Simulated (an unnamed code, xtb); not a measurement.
One start relaxed at several levels (xtb for GFN2-xTB, else the unnamed code in def2-TZVP; the unnamed code runs restricted): Se2Zn2, start arrangement: rhombus, atoms in the order Zn-Se-Zn-Se.

```xyz
4

Zn    -1.1294     0.2049     0.3115
Se    -0.1092     1.5225    -1.3975
Zn     1.1294    -0.2049    -0.3115
Se     0.1092    -1.5225     1.3975
```
Charge 0, spin multiplicity 1.

Bonds are judged by distance (1.2 times the sum of covalent radii, 1.32 for bridging hydrogen, 1.5 where pieces are held stiffly; atoms across a flat four-ring of two O, N, S or halogen bridges, and doubly bridged s-block atoms, are not joined).

| level | first stationary point | lowering from it (kcal/mol) | final structure | point group | Se–Zn bonds (Å) | Zn–Zn bonds (Å) | lowest mode (cm⁻¹) | rough cost (core-s, shared machine) |
|---|---|---|---|---|---|---|---|---|
| GFN2-xTB | minimum | 0.0 | network as at the start; planar, 5 bonds (2 Se with 2 neighbours, 2 Zn with 3 neighbours) | D2h | 2.399 | 2.717 | 58 | - |
| PBE-D3(BJ) | minimum | 0.0 | network as at the start; planar, 5 bonds (2 Se with 2 neighbours, 2 Zn with 3 neighbours) | D2h | … | … | 89 | 50 |

Estimate the withheld PBE-D3(BJ) entries.


- PBE-D3(BJ), Se–Zn bonds (Å): 2.378
- PBE-D3(BJ), Zn–Zn bonds (Å): 2.475

The multiplicity was held at 1; other spin states were not compared, and one may lie lower.
